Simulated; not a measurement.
Values are calculated unless marked as measured or tabulated.
Kinetic energies: the exact non-interacting value of the Kohn-Sham orbitals and orbital-free approximations, in hartree. Species: Rn [Rn]; Hg [Hg]; Cs [Xe] 6s1. Level of theory: non-relativistic Kohn-Sham, exchange-only B88, spin-polarised, spherical densities, point nucleus (a radial shooting solver on a logarithmic mesh with Libxc functionals). Every spin shell is full or empty, so the densities are truly spherical. Functionals are evaluated on that one density, not self-consistently.

functional,Rn,Hg,Cs
exact,21866.8,18409.2,7553.92
Thomas-Fermi,20884,17559,7163.4
TF + vW,28437,24076,10206
TF + vW/5,22395,18862,7771.9
LC94,21875,18412,7557.3
APBEK,21880,18417,7560.9
revAPBEK,21909,18442,7573.7
Perdew 92,21725,18284,7502.1
Thakkar,21695,18265,7506.6
LKT,25254,21337,8949.2
PG1,24506,20691,8647.8
Ernzerhof,21767,18321,7521.2

Time and hardware: 3 timed runs behind this took 0.23 to 0.28 s of wall time each, on one thread (processor not recorded).
